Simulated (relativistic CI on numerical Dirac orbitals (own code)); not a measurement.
One change at a time: No92+

Base calculation: Dirac-Coulomb-Breit CI, KLI orbitals optimised for each configuration, a model potential for QED, unscaled Slater integrals.

Configuration list (outside the closed core 1s2): 2s2.2p6, 2s2.2p5.3s, 2s2.2p5.3p, 2s2.2p5.3d, 2s.2p6.3s, 2s.2p6.3p, 2s2.2p5.4s, 2s.2p6.3d, 2s2.2p5.4p, 2s2.2p5.4d, 2s2.2p5.4f, 2s2.2p4.3s2, 2s2.2p4.3s.3p, 2s2.2p4.3s.3d, 2s2.2p4.3p2, 2s2.2p4.3p.3d. Levels of other configurations are missing.

The lowest level and the first level of each name with at least 55 % of one term (blank where a level has no safe partner in the second run):

```
           Level  Base (eV)  Shift (eV)
    2s2.2p6 1S_0        0.0         0.0
2s2.2p5.3s 3P°_2    15572.7        -4.4
2s2.2p5.3s 1P°_1    15586.9        -4.4
 2s2.2p5.3p 3D_3    17688.9        -4.2
 2s2.2p5.3p 1P_1    17690.8        -4.2
 2s2.2p5.3p 3P_2    17710.9        -4.2
 2s2.2p5.3p 1S_0    17803.6        -2.6
2s2.2p5.3d 3P°_0    17930.3        -4.8
2s2.2p5.3d 3P°_1    17943.4        -4.8
2s2.2p5.3d 3F°_4    18310.7        -4.8
2s2.2p5.3d 3D°_3    18338.2        -4.7
2s2.2p5.3d 1P°_1    18377.4        -4.7
2s2.2p5.3s 3P°_0    22180.2        -3.7
2s2.2p5.3s 3P°_1    22182.6        -3.7
 2s2.2p5.3p 3D_1    22419.7        -3.7
 2s2.2p5.3p 3P_0    22512.9        -2.6
  2s.2p6.3s 3S_1    23002.7        -3.8
2s2.2p5.4s 3P°_2    23027.1        -5.7
2s2.2p5.4s 1P°_1    23031.4        -5.7
  2s.2p6.3s 1S_0    23070.4        -3.0
 2s.2p6.3p 3P°_1    23260.4        -3.9
 2s.2p6.3p 3P°_0    23263.9        -3.9
```

At this charge energies of transitions that change n are usually good to better than 1 %, and those within a shell (Δn = 0) to a few per cent.

Question: One thing was changed in a second run, which moved the levels as shown. Which?
A. Breit term removed
B. non-relativistic limit
C. configuration mixing switched off
D. QED terms removed
E. one mean potential for all configurations

Answer: E. One mean potential for all configurations. One potential for all configurations removes the relaxation of the orbitals, which moves whole configurations and changes the integrals a little.

LS names give the leading component of a level, which can be under half, so a name can repeat, a term be missing and a line seem to break the LS rules.

Cost: of two timed runs behind this, the shorter took 1.1 s of wall time and the longer 1.4 s, on one thread (processor not recorded).
